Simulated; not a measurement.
CoBr(CO)4 (CoC4BrO4), relaxed as a singlet with RKS PBE0-D4/def2-SVP, starting from the GFN2-xTB geometry. Force threshold 0.02 eV/Å.

The relaxation made no stability test and no search for a lower SCF solution.

Start:

```xyz
10

Co   -0.0252   -0.0012   -0.0081
Br    2.0214    0.5951    1.1442
C    -1.5160   -0.4134   -0.8198
O    -2.4867   -0.6825   -1.3478
C     1.0162    0.2626   -1.5038
O     1.8151    0.4698   -2.2813
C    -0.6711    1.4583    0.8894
O    -0.8913    2.3775    1.5173
C     0.2094   -1.5891    0.8902
O     0.5283   -2.4770    1.5197
```

(1) Estimate the energy that the relaxation releases and the steps that it takes.

(2) Does the start keep its bonding and symmetry?

(3) Predict the relaxed structure.

Answers

(1) 2.4 kcal/mol, in 6 steps; 28 s on 4 threads of Arm Neoverse V2 on a shared host. No frequencies were taken in this run, so the end may be a saddle point.

(2) By distances, no bond broke or formed. The bond that changes most is Co1–C5, from 1.84 to 1.82 Å (atoms count from 1). Point group Cs at the start, C3v at the end, both within 0.05 Å.

(3) 
| atom | x (Å) | y (Å) | z (Å) |
| --- | --- | --- | --- |
| Co1 | 0.078 | 0.023 | 0.044 |
| Br2 | 2.112 | 0.607 | 1.179 |
| C3 | -1.415 | -0.403 | -0.786 |
| O4 | -2.379 | -0.678 | -1.322 |
| C5 | 1.030 | 0.284 | -1.482 |
| O6 | 1.666 | 0.458 | -2.407 |
| C7 | -0.636 | 1.455 | 0.907 |
| O8 | -1.037 | 2.358 | 1.467 |
| C9 | 0.223 | -1.564 | 0.918 |
| O10 | 0.357 | -2.540 | 1.483 |
Bond lengths: 4 × C–Co 1.76 to 1.82 Å; 4 × C–O 1.14 Å; 1 × Br–Co 2.40 Å.
